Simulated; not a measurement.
Input:

```yaml
crystal:
  periodic: [false, false, false]
  atoms:
    - { symbol: Sn, position_ang: [0.115006, 0.409379, 0.35915] }
    - { symbol: F, position_ang: [-1.481441, 0.206463, -0.738571] }
    - { symbol: O, position_ang: [0.746379, -1.259534, -0.449411] }
    - { symbol: H, position_ang: [-0.02318, -1.414944, -1.013147] }
    - { symbol: H, position_ang: [0.955902, 1.789114, -0.150786] }
    - { symbol: H, position_ang: [-0.312667, 0.269522, 1.992765] }
magnetization:
  spin_polarized: true
basis:
  gaussian: { orbitals: def2-SVP }
hamiltonian:
  xc: { name: BHLYP }
  dispersion: d4
relax:
  f_tol: 0.03
  max_steps: 50
```

Launched with:

```bash
$ dft run input.yaml --threads 2 --pin off --max-ram 3072MiB --backend cpu --events-out ev --progress --plain --runs-dir out
```

Hardware: 2 threads of Arm Neoverse V2 (shared host).

Q: Roughly how long does this run take, and how much memory?

A: 17 s, with a peak of 0.18 GiB, for 8 ionic steps.
